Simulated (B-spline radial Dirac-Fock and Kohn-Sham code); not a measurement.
## Mt⁹⁰⁺: scattering cross sections and density moments

System: Mt⁹⁰⁺, [Ar] 3d1 (predicted ground configuration).

Input file task.json (cfg lists n, l and occupation; rrms is the nuclear radius in fm):

```json
{"items": [{
  "Z": 109,
  "q": 90,
  "cfg": [[1, 0, 2], [2, 0, 2], [2, 1, 6], [3, 0, 2], [3, 1, 6], [3, 2, 1]],
  "A": 277,
  "rrms": 6.0196,
  "do": ["scatter"],
  "s": [0.0, 0.05, 0.1, 0.15, 0.2, 0.25, 0.3, 0.35, 0.4, 0.45, 0.5, 0.6, 0.7, 0.8, 0.9, 1.0, 1.1, 1.2, 1.4, 1.6, 1.8, 2.0, 2.5, 3.0, 3.5, 4.0, 5.0, 6.0],
  "pz": [0, 0.1, 0.2, 0.3, 0.4, 0.5, 0.6, 0.8, 1.0, 1.2, 1.4, 1.6, 1.8, 2.0, 2.5, 3.0, 4.0, 5.0, 7.0, 10.0, 15.0, 20.0, 30.0, 40.0, 60.0, 100.0],
  "hv_scatter": [2000, 5000, 8047.8, 10000, 17479.3, 20000, 200000, 1000000]
}]}
```

Command: `python xray_run.py task.json out`

The computed values come from a B-spline atomic structure program: Dirac-Fock orbitals of the configuration average with a finite nucleus.

* Sum of ⟨r⟩: 1.343 bohr
* Sum of ⟨r²⟩: 0.1450 bohr²
* Sum of ⟨1/r⟩: 774.07 per bohr
* Langevin diamagnetic susceptibility: -0.115 × 10⁻⁶ cm³/mol
* Lamb shielding (α²/3)Σ⟨1/r⟩: 13740 ppm

Coherent scattering is the Thomson cross section weighted by f₀², without anomalous dispersion; incoherent scattering is Klein-Nishina weighted by S. The Lamb formula is the non-relativistic shielding expression. Electron correlation is left out. A dash stands where the photon energy is too low for the impulse approximation behind that column.

| hν (keV) | coherent (b) | incoherent (b) | incoherent per electron (b) |
| --- | --- | --- | --- |
| 2 | 239.8 | – | – |
| 5 | 238.0 | – | – |
| 8.0478 | 234.6 | – | – |
| 10 | 231.6 | – | – |
| 17.4793 | 215.8 | – | – |
| 20 | 209.2 | – | – |
| 200 | 22.69 | 5.278 | 0.278 |
| 1000 | 1.488 | 3.755 | 0.198 |

Incoherent scattering overtakes coherent scattering between 200 and 1000 keV.
